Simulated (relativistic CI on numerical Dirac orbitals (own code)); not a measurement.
# Ds XCVII: sensitivity of the levels to the model

Base calculation: Dirac-Coulomb-Breit CI, separate exchange-only KLI orbitals for each configuration, model QED, unscaled Slater integrals.

Configuration list (outside the closed core [Ne]): 3s2.3p2, 3s2.3p.3d, 3s.3p3, 3s2.3d2, 3p4, 3s.3p2.3d, 3p2.3d2, 3s.3p.3d2, 3p3.3d, 3s2.3d.4s, 3s2.3p.4s, 3s2.3d.4p, 3s2.3p.4p, 3s.3p.3d.4s, 3s2.3p.4d, 3p3.4s. Levels of other configurations are missing.

The lowest level and the first level of each name with at least 55 % of one term (blank where a level has no safe partner in the second run):

| Level | Base (eV) | Shift (eV) |
| --- | --- | --- |
| 3s2.3p2 3P_0 | 0.00 | 0.00 |
| 3s2.3p2 3P_1 | 2691.24 | -0.02 |
| 3s2.3p2 1D_2 | 2704.03 | +0.61 |
| 3s2.3p.3d 3F°_2 | 3053.08 | -1.06 |
| 3s2.3p2 3P_2 | 5412.95 | +4.87 |
| 3s2.3p2 1S_0 | 5446.92 | +6.87 |
| 3s.3p3 3D°_3 | 5720.48 | -0.34 |
| 3s.3p3 3P°_0 | 5731.24 | +2.18 |
| 3s2.3p.3d 3P°_0 | 5835.25 | +1.24 |
| 3s.3p2.3d 5D_0 | 6039.42 |  |
| 3s2.3p.3d 3F°_4 | 6273.13 | +2.15 |
| 3s2.3p.3d 3D°_3 | 6321.95 | +3.34 |
| 3s2.3p.3d 1P°_1 | 6341.99 | +2.91 |
| 3s.3p2.3d 3G_5 | 6577.92 |  |

At this charge energies of transitions that change n are usually good to better than 1 %, and those within a shell (Δn = 0) to a few per cent.

One thing was changed in a second run, which moved the levels as shown. Which?
A. Breit term removed
B. P86 correlation estimate
C. QED terms removed
D. only the first 3 configurations

D. Only the first 3 configurations. With fewer configurations the levels that remain lose their mixing partners.

LS names give the leading component of a level, which can be under half, so a name can repeat, a term be missing and a line seem to break the LS rules.

Cost: of two timed runs behind this, the shorter needed 0.18 s of wall time and the longer 0.77 s, on one thread (processor not recorded).
